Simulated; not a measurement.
Reactions of BH6NSi (`B[SiH2]N`).

Gas-phase electronic energies from the program, PBE0-D4/def2-TZVP geometries. CBS: MP2 limit from def2 TZ/QZ plus the TZ coupled-cluster correction, frozen cores. This one scheme is used for every species. DFT in def2-TZVPP. For Br, Ge outer-core shells are correlated without core-valence functions, which leaves a few kJ/mol of doubt a bond. Scalar relativity is left out up to krypton. Each species was taken in one conformer, which may not be the lowest.

```json
{"reaction": "`B[SiH2]N` + `CS[SiH3]` → `N[SiH2]CS[SiH3]` + BH₃", "HF/CBS(def2) (kJ/mol)": "-20", "ωB97X-V (kJ/mol)": "-20", "ωB97M-V (kJ/mol)": "-25"}
{"reaction": "`B[SiH2]N` + `C=N` → `B[SiH2]N=C` + NH₃", "HF/CBS(def2) (kJ/mol)": "10", "ωB97X-V (kJ/mol)": "8", "ωB97M-V (kJ/mol)": "8"}
{"reaction": "`B[SiH2]N` + `N[SiH3]` → `B[SiH2]N[SiH3]` + NH₃", "HF/CBS(def2) (kJ/mol)": "-8", "ωB97X-V (kJ/mol)": "-11", "ωB97M-V (kJ/mol)": "-11"}
{"reaction": "`B[SiH2]N` + `CC(N)F` → `BNC(C)F` + `N[SiH3]`", "HF/CBS(def2) (kJ/mol)": "-165", "ωB97X-V (kJ/mol)": "-162", "ωB97M-V (kJ/mol)": "-168"}
{"reaction": "`B[SiH2]N` + `[OH][GeH3]` → `N[SiH2][O][GeH3]` + BH₃", "HF/CBS(def2) (kJ/mol)": "-167", "ωB97X-V (kJ/mol)": "-142", "ωB97M-V (kJ/mol)": "-146"}
{"reaction": "`B[SiH2]N` + `OCF` → `N[SiH2]C(O)F` + BH₃", "HF/CBS(def2) (kJ/mol)": "8", "ωB97X-V (kJ/mol)": "-5", "ωB97M-V (kJ/mol)": "-10"}
{"reaction": "`B[SiH2]N` + `O[BH][AlH2]` → `B[SiH2][B](O)[AlH2]` + NH₃", "HF/CBS(def2) (kJ/mol)": "116", "ωB97X-V (kJ/mol)": "66", "ωB97M-V (kJ/mol)": "61"}
{"reaction": "`B[SiH2]N` + HBr → `B[SiH2]Br` + NH₃", "HF/CBS(def2) (kJ/mol)": "-53", "ωB97X-V (kJ/mol)": "-52", "ωB97M-V (kJ/mol)": "-52"}
{"reaction": "`B[SiH2]N` + `CC#C[S][GeH3]` → `N[SiH2][S][GeH3]` + `BC#CC`", "HF/CBS(def2) (kJ/mol)": "-202", "ωB97X-V (kJ/mol)": "-191", "ωB97M-V (kJ/mol)": "-200"}
```

(1) Give the CCSD(T)/CBS values in the same order. (An estimate is asked.)

Largest T1 diagnostic: 0.020, for `B[SiH2][B](O)[AlH2]`.

Results:

(1) Computed: -24, 7, -14, -164, -146, -3, 58, -55, -198 kJ/mol.

Wall times of runs on species here (2 to 14 atoms): PBE0-D4/def2-TZVPP single point (22 runs), 0.4 to 11 s each on 2 to 4 threads, plus one NVIDIA H100 GPU for one of the runs; PBE0-D4/def2-TZVP vibrational analysis (17 runs), 3.5 s to 6.4 min each on 2 to 4 threads. They ran on various AMD EPYC, Arm Neoverse and Intel Xeon processors (where recorded). Some hosts and some GPUs were shared with other jobs. The program was a development build.
